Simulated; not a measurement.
Calculated with an electronic-structure code (gas phase, PBE0-D4/def2-TZVP geometries, no zero-point term in ΔE). CBS: MP2 limit from def2 TZ/QZ plus the TZ coupled-cluster correction, frozen cores. This one scheme is used for every species. Functionals use def2-TZVPP.

Reaction (substitution at a C–Si bond): `N#C[Si](F)(F)C#N` + `BO` → `BOC#N` + `N#C[SiH](F)F`

| level | ΔE (kcal/mol) |
| --- | --- |
| CAM-B3LYP-D4 | 27.2 |
| ωB97X-V | 27.2 |
| B2PLYP | 28.5 |
| revPBE | 26.3 |
| RPA@PBE/def2-TZVPP | 29.6 |
| CCSD/def2-SVP | 27.8 |
| HF/def2-TZVPP | 25.4 |
| HF/def2-QZVPP | 25.4 |

Question: What does CCSD(T)/CBS give? (Estimate.)

Answer: Computed: +30.4 kcal/mol. The listed levels differ from it by -3.2, -3.2, -1.9, -4.1, -0.8, -2.6, -5.0, -5.0 kcal/mol.

Largest T1 diagnostic among the species: 0.016.

Leaving LDA and LC-ωPBE aside and taking each functional with its dispersion term where it has one, the values, not all of them listed here, spread over 2.6 kcal/mol, from PBE-D4 to B97M-V. LDA lies −1.7 kcal/mol from PBE without D4. At CCSD(T), def2-SVP lies −2.4 kcal/mol from the extrapolated value and def2-TZVPP −0.3 kcal/mol.

CCSD(T)/CBS has its own doubt, a few kJ/mol and more with outer-core shells, so smaller differences from it don't rank the levels.

Wall-clock times of runs on species here (5 to 7 atoms): PBE-D4/def2-TZVPP single point (4 runs), 0.75 to 8.1 s each on 2 to 4 threads; CCSD(T)/def2-QZVPP single point (2 runs), 37 s to 2.7 min each on 2 threads, plus one NVIDIA H100 GPU for one of the runs. They ran on Arm Neoverse V1 or Intel Xeon at 2.5 GHz (where recorded). Some hosts and some GPUs were shared with other jobs. The program was a development build.
